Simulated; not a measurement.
One geometry of CH$_{5}$BFN, several functionals.

```yaml
crystal:
  periodic: [false, false, false]
  atoms:
    - {symbol: B, position_ang: [-0.136864, 1.057865, -0.508429]}
    - {symbol: C, position_ang: [0.128713, -0.438495, -0.219877]}
    - {symbol: N, position_ang: [0.086460, -1.036325, 0.940331]}
    - {symbol: F, position_ang: [0.440065, -1.286699, -1.175421]}
    - {symbol: H, position_ang: [-1.033288, 1.073754, -1.331110]}
    - {symbol: H, position_ang: [-0.405447, 1.619434, 0.531603]}
    - {symbol: H, position_ang: [0.877293, 1.463538, -1.045587]}
    - {symbol: H, position_ang: [0.275361, -2.022117, 1.046418]}
    - {symbol: H, position_ang: [-0.143695, -0.477054, 1.744871]}
basis:
  gaussian: {orbitals: def2-TZVPP}
hamiltonian: {xc: {name: r2SCANh}, dispersion: d4}
output: {orbitals: {seedname: orbitals}}
```

```sh
$ dft run in.yaml --threads 2 --pin off --events-out ev --progress --plain --max-ram 4352MiB
```

Output, abridged:

```
Functional definition: r2SCANh
955 factors; their error is unknown
mean field evaluation 1: about -5993.5792 eV, gradient 5.4e1 eV
mean field evaluation 2: about -5992.7484 eV, gradient 5.7e1 eV
mean field evaluation 4: about -6000.0621 eV, gradient 2.2e0 eV
mean field evaluation 8: about -6000.0746 eV, gradient 3.9e-2 eV
mean field evaluation 16: about -6000.0726 eV, gradient 3.9e-5 eV
mean field -6000.07264131 eV, -220.4986025730 hartree, gradient 3.9e-5 eV, S^2 0.000000; 0 other end points of the search recorded, 0 dependent functions left out
reference -6000.07265212 eV, -220.4986029700 hartree; 16, 16 occupied and 178, 178 virtual orbitals, 955 factors
Total energy: -6000.10338545 eV, -220.4997323990 hartree
```

Hardware: 2 threads of an Arm Neoverse V1 on a shared host. Wall time 4.7 s, peak host memory 0.37 GiB.

With the line `hamiltonian: {xc: {name: B2PLYP}}` (abridged; 4.6 s):

```
Functional definition: B2PLYP
mean field evaluation 16: about -5992.4370 eV, gradient 1.5e-5 eV
mean field -5992.43699912 eV, -220.2179978980 hartree, gradient 2.1e-6 eV, S^2 0.000000
4 core orbitals not correlated: weight in the atoms' cores, before any rotation towards them, 1.000 or more for the frozen orbitals, at most 0.000 for the correlated occupied ones
second order -24.26180609 eV of doubles, -0.00000000 eV of singles
Total energy: -5998.98783806 eV, -220.4587367886 hartree
```

With the line `hamiltonian: {xc: {name: LC-wPBE}}` (abridged; 2.5 s):

```
Functional definition: LC-wPBE
mean field evaluation 16: about -5999.7966 eV, gradient 3.2e-5 eV
mean field -5999.79658712 eV, -220.4884577685 hartree, gradient 3.2e-5 eV, S^2 0.000000
Total energy: -5999.79658713 eV, -220.4884577687 hartree
```

The same input with `hamiltonian: {xc: {name: wB97X-V}}` (abridged; 8 s):

```
Functional definition: wB97X-V
mean field evaluation 16: about -6001.5198 eV, gradient 1.8e-5 eV
mean field -6001.51981552 eV, -220.5517852442 hartree, gradient 1.8e-5 eV, S^2 0.000000
Total energy: -6001.51981361 eV, -220.5517851741 hartree
```

The same input with `hamiltonian: {xc: {name: wB97M-V}}` and forces (abridged; 10 s):

```
Functional definition: wB97M-V
mean field evaluation 16: about -6001.1332 eV, gradient 7.8e-5 eV
mean field -6001.13321029 eV, -220.5375777640 hartree, gradient 7.8e-5 eV, S^2 0.000000
Total energy: -6001.13325730 eV, -220.5375794915 hartree
Atom 0 force    -0.045882     0.371540    -0.192613 eV/Å
Atom 1 force    -0.003783    -0.088935     0.158016 eV/Å
Atom 2 force    -0.005243    -0.046496     0.102441 eV/Å
Atom 3 force     0.041907    -0.112060    -0.133460 eV/Å
Atom 4 force     0.071334    -0.024899     0.111747 eV/Å
Atom 5 force     0.025627    -0.075660    -0.072383 eV/Å
Atom 6 force    -0.085430    -0.057071     0.087625 eV/Å
Atom 7 force    -0.005603     0.047191    -0.028528 eV/Å
Atom 8 force     0.007073    -0.013610    -0.032845 eV/Å
Dipole moment:     0.088743    -0.950502     0.747673 e Å
```

The same input with `hamiltonian: {xc: {name: B97M-V}}` (abridged; 7.5 s):

```
Functional definition: B97M-V
mean field evaluation 16: about -6002.5314 eV, gradient 3.6e-5 eV
mean field -6002.53142318 eV, -220.5889611399 hartree, gradient 3.7e-5 eV, S^2 0.000000
Total energy: -6002.53148087 eV, -220.5889632600 hartree
```
